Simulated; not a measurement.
Reactions of CH8BNOSi, SMILES `CB(N)O[SiH3]`.

Computed with an electronic-structure code on PBE0-D4/def2-TZVP structures; ΔE is electronic, products minus reactants. CCSD(T)/CBS is the MP2 limit (def2-TZVPP, def2-QZVPP) plus CCSD(T) − MP2 in def2-TZVPP, frozen cores. This one scheme is used for every species. Functionals use def2-TZVPP. def2 core potentials past Kr. For Br, Ga, Sn outer-core shells are correlated without core-valence functions, which leaves a few kJ/mol of doubt a bond. Scalar relativity is left out up to krypton. Each species was taken in one conformer, which may not be the lowest. Close contacts that the SMILES don't draw, and that count in the energies: H···Al 1.98 Å in `[CH3][AlH][SiH2]S[SiH3]`.

| reaction | ωB97X-V (kJ/mol) | CCSD(T)/CBS(def2) (kJ/mol) |
| --- | --- | --- |
| `CB(N)O[SiH3]` + `N[SiH](O)Cl` → `N[SiH](Cl)O[SiH3]` + `CB(N)O` | -12 | -13 |
| `CB(N)O[SiH3]` + `F[SiH]1[SiH2]S1` → `C[Si]1(F)[SiH2]S1` + `NBO[SiH3]` | -10 | -10 |
| `CB(N)O[SiH3]` + `C[O][Sn]([OH])([F])[F]` → `C[O][Sn]([F])([F])[O]C` + `NBO[SiH3]` | 101 | 105 |
| `CB(N)O[SiH3]` + `O[CH2][ZnH]` → `[SiH3]O[CH2][ZnH]` + `CB(N)O` | -7 | -6 |
| `CB(N)O[SiH3]` + `[GaH3]` → `C[B](N)[GaH2]` + `O[SiH3]` | 143 | 135 |
| `CB(N)O[SiH3]` + `CBS` → `[SiH3]CBS` + `CB(N)O` | 82 | 81 |
| `CB(N)O[SiH3]` + `[CH3][AlH][SiH2]S` → `[CH3][AlH][SiH2]S[SiH3]` + `CB(N)O` | 12 | 9 |
| `CB(N)O[SiH3]` + `F[CH2][SnH2][Br]` → `NB(Br)O[SiH3]` + `[CH3][SnH2][CH2]F` | 47 | 42 |
| `CB(N)O[SiH3]` + `BN` → `BNB(C)N` + `O[SiH3]` | 49 | 46 |
| `CB(N)O[SiH3]` + `O[SiH2]N[SiH3]` → `[SiH3]N[SiH2]O[SiH3]` + `CB(N)O` | -15 | -15 |

Largest T1 diagnostic: 0.015, for `C[O][Sn]([OH])([F])[F]`.

Wall times of runs on species here (4 to 14 atoms): PBE0-D4/def2-TZVPP single point (25 runs), 0.65 to 5.5 s each on 2 to 4 threads, plus one NVIDIA H100 GPU for 3 of the runs; PBE0-D4/def2-TZVP vibrational analysis (21 runs), 9 s to 5.3 min each on 2 to 4 threads, plus one NVIDIA H100 GPU for 3 of the runs. They ran on various AMD EPYC, Arm Neoverse and Intel Xeon processors (where recorded). Some hosts and some GPUs were shared with other jobs. The program was a development build.
